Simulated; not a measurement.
`CC(F)[TeH]` → 2 C• + F• + 5 H• + Te•  (atomization)

Program: an electronic-structure code. Geometries: PBE0-D4/def2-TZVP. ΔE: electronic, gas phase. CCSD(T)/CBS is the MP2 limit (def2-TZVPP, def2-QZVPP) plus CCSD(T) − MP2 in def2-TZVPP, frozen cores. This one scheme is used for every species, atoms too. DFT in def2-TZVPP. B3LYP here is the variant with VWN-RPA as its local correlation; programs differ in this. No spin–orbit coupling; open shells (•) take unrestricted orbitals. Spin–orbit coupling would lower the free atoms: a little for C, F; strongly for Te. Elements past krypton have def2 core potentials. Bonds to Te are less sure, by a few kJ/mol each and by 10 to 20 or more in all where they break to atoms, as the def2 sets lack core-valence functions.

`CC(F)[TeH]`:

```xyz
9

C     0.546   -0.444    0.714
C    -0.676    0.109    0.044
F    -1.743   -0.744    0.232
Te   -0.481    0.319   -2.120
H     0.813   -1.415    0.295
H     1.389    0.236    0.580
H     0.358   -0.557    1.786
H    -0.962    1.086    0.437
H     0.758    1.411   -1.968
```

(1) What is ΔE at CCSD(T)/CBS? (Estimate.)

(2) What do these levels give: B3LYP-D4, ωB97X-V, PBE-QIDH, B3LYP, CCSD(T)/def2-SVP, HF/CBS(def2)? (An estimate is asked.)

Largest T1 diagnostic among the species: 0.011.

Answers

(1) The calculation gave: +742.8 kcal/mol.

(2) Computed: B3LYP-D4 739.5, ωB97X-V 740.7, PBE-QIDH 733.5, B3LYP 732.7, CCSD(T)/def2-SVP 698.0, HF/CBS(def2) 527.0 kcal/mol.

From r2SCAN to r2SCAN0 (25 % exact exchange), in def2-TZVPP and without D4, ΔE moves by −13.1 kcal/mol: exact exchange takes away binding that semilocal exchange gives to molecules. Leaving LDA and LC-ωPBE aside and taking each functional with its dispersion term where it has one, the values, not all of them listed here, spread over 43.5 kcal/mol, from BHLYP-D4 to PBE-D4. LDA lies +104.4 kcal/mol from PBE without D4, its usual overbinding. The D4 term adds +6.8 kcal/mol with B3LYP and +3.5 kcal/mol with PBE0; it sums over pairs of atoms, weighted by their polarisabilities, and B3LYP, whose exchange is more repulsive, gets the larger term.

For atomizations the MP2-based limit and the directly extrapolated one differ by several kJ/mol either way, and by 10 to 25 for some Ge, Se and Sn compounds, so smaller differences from it don't rank the levels.

Wall-clock times of runs on species here (9 atoms): LC-wPBE/def2-TZVPP single point, 2.5 s; PBE-D4/def2-TZVPP single point, 2.6 s; B3LYP-D4/def2-TZVPP single point, 3.9 s; wB97X-V/def2-TZVPP single point, 6 s; PBE0-D4/def2-TZVP relaxation, 33 s; PBE0-D4/def2-TZVP vibrational analysis, 2.1 min. They ran on 4 threads of virtual AMD Turin. The hosts were shared, and the program was a development build.
